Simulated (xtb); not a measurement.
I₂Pb, triplet, at the geometry of the source list (GFN-xTB shapes and energies of metal compounds can be far from the true ones) (the spin is typed, not shown lowest).

xtb was given this input:
```
$ xtb mol.xyz --gfn 2 --uhf 2 --alpb ch2cl2 --json

# file mol.xyz
3

Pb    -0.00000000     0.00000000     1.14020000
I      1.06170000    -1.85760000    -0.57010000
I     -1.06170000     1.85760000    -0.57010000
```

What dipole moment does xtb with GFN2-xTB with ALPB(ch2cl2) give?

5.42 D

What is the computed partial charges in atom order (GFN2-xTB with ALPB(ch2cl2))?

Pb1 0.27, I2 -0.14, I3 -0.14

Give the total energy at the level GFN2-xTB with ALPB(ch2cl2).

-9.9565 Eh
